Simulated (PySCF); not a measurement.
## Computed structure and properties of Lu(Cp)(NC)2

System: Lu(Cp)(NC)2 (singlet); start: template (Cs). Method: PySCF 2.14.0, RKS PBE0, Lu def2-SVP with ECP28, C def2-SVP, H def2-SVP, N def2-SVP; non-relativistic Hamiltonian with scalar-relativistic core potentials where named; density fitting; no spin-orbit coupling.

Input of the relaxation:

```python
mol = gto.M(atom='''
Lu     0.00000     0.00000    -0.15498
C      0.00000     1.21000     2.03842
C     -1.15080     0.37390     2.03842
C     -0.71120    -0.97890     2.03842
C      0.71120    -0.97890     2.03842
C      1.15080     0.37390     2.03842
H      0.00000     2.30000     2.08842
H     -2.18740     0.71070     2.08842
H     -1.35190    -1.86070     2.08842
H      1.35190    -1.86070     2.08842
H      2.18740     0.71070     2.08842
N      1.69560     0.00000    -1.66998
C      2.57560     0.00000    -2.45618
N     -1.69560     0.00000    -1.66998
C     -2.57560     0.00000    -2.45618''',
    basis={'Lu': 'def2-SVP', 'C': 'def2-SVP', 'H': 'def2-SVP', 'N': 'def2-SVP'},
    ecp={'Lu': 'def2-SVP'},
    charge=0, spin=0)
mf = dft.RKS(mol, xc='PBE0')
mf.grids.atom_grid = (50, 194)  # f atoms: unpruned, at least (60, 302)
mf = mf.density_fit()  # fitting sets: Lu def2-universal-JKFIT, C def2-universal-JKFIT, H def2-universal-JKFIT, N def2-universal-JKFIT
mf.conv_tol = 1e-08; mf.max_cycle = 55
mf.kernel(dm0)  # dm0: converged density of the start geometry
# quasi-Newton relaxation in Cartesian coordinates to a largest gradient under 0.00045 Eh/bohr, steps kept in the point group
```

Run from Python with OMP_NUM_THREADS=4; the lines above give its settings. Where DIIS fails, smearing, a level shift and second-order steps follow.
It took 6.4 min on 4 threads of Arm Neoverse V1 (shared host), from the converged density of the start.

Course of the relaxation:

```csv
step,energy above end (eV),largest force component within the symmetry (eV/Å)
0,0.3885,3.098
1,0.2105,2.210
2,0.0895,0.587
3,0.0620,0.359
4,0.0407,0.327
5,0.0165,0.241
6,0.0100,0.142
7,0.0067,0.228
14,0.0011,0.073
15,0.0005,0.062
16,0.0001,0.015
17,0.0000,0.057
18,0.0000,0.034
19,0.0000,0.002
```
(The steps between are left out.)

Relaxed geometry (Cs):

```xyz
15

Lu    0.0000    0.0074   -0.2948
C     0.0000    1.2053    1.9318
C    -1.1497    0.3721    1.9430
C    -0.7110   -0.9733    1.9327
C     0.7110   -0.9733    1.9327
C     1.1497    0.3721    1.9430
H     0.0000    2.2966    1.9618
H    -2.1876    0.7061    1.9465
H    -1.3552   -1.8540    1.9480
H     1.3552   -1.8540    1.9480
H     2.1876    0.7061    1.9465
N     1.8255   -0.0014   -1.4200
C     2.8370   -0.0041   -2.0361
N    -1.8255   -0.0014   -1.4200
C    -2.8370   -0.0041   -2.0361
```

```json
{"contact": "Lu1–C2 (Cp)", "Å": "2.528"}
{"contact": "Lu1–N12 (NC)", "Å": "2.144"}
{"contact": "Lu1–N14 (NC)", "Å": "2.144"}
```

On the finer grid (75, 302):

```json
{
 "HOMO": "-7.97 eV",
 "LUMO": "-2.49 eV",
 "Dipole about the centre of mass": "5.43 D",
 "Set of Mulliken populations of Lu1 outside the core potential": "s 4.40, p 12.49, d 11.02, f 14.05",
 "D3(BJ) dispersion energy (not in the energies)": "-0.418 eV"
}
```

```
atom  Mulliken (e)  Löwdin (e)  spin (e)
 Lu1          1.03        0.40      0.00
  C2         -0.10       -0.04      0.00
  C3         -0.04       -0.02      0.00
  C4         -0.07       -0.03      0.00
  C5         -0.07       -0.03      0.00
  C6         -0.04       -0.02      0.00
  H7          0.07        0.06      0.00
  H8          0.07        0.06      0.00
  H9          0.07        0.06      0.00
 H10          0.07        0.06      0.00
 H11          0.07        0.06      0.00
 N12         -0.40       -0.18      0.00
 C13         -0.13       -0.09      0.00
 N14         -0.40       -0.18      0.00
 C15         -0.13       -0.09      0.00
```

No frequency check is given here. The steps kept the symmetry Cs of the start, so a lower state may lie off it.

Taking off one Cp (charge -1, singlet; the rest: singlet) in vacuum, both parts rigid, costs 10.72 eV; the small basis without counterpoise inflates it. Most of it is the attraction of opposite charges; other ways to part are cheaper, and one spin state was tried for the rest.

Rigid scan of Cp along the line from its metal, all other atoms held (where the atom bridges, its other bond changes as well):

distance to the ring centre (Å), energy (eV) and a bar:
```
     1.94      0.919 ######
     2.04      0.363 ###
     2.14      0.081 #
     2.24      0.000 
     2.34      0.064 
     2.44      0.231 ##
     2.64      0.748 #####
     2.94      1.711 ############
     3.34      2.993 #####################
     3.84      4.324 ##############################
```

Taking off one NC (charge -1, singlet; the rest: singlet) in vacuum, both parts rigid, costs 8.32 eV; the small basis without counterpoise inflates it. Most of it is the attraction of opposite charges; other ways to part are cheaper, and one spin state was tried for the rest.

Rigid scan of NC along the line from its metal, all other atoms held (where the atom bridges, its other bond changes as well):

distance to N12 (Å), energy (eV) and a bar:
```
     1.84      1.024 #########
     1.94      0.391 ###
     2.04      0.085 #
     2.14      0.000 
     2.24      0.063 #
     2.34      0.219 ##
     2.54      0.677 ######
     2.84      1.470 #############
     3.24      2.452 ######################
     3.74      3.415 ##############################
```

One start shape was tried, so this needn't be the lowest isomer.
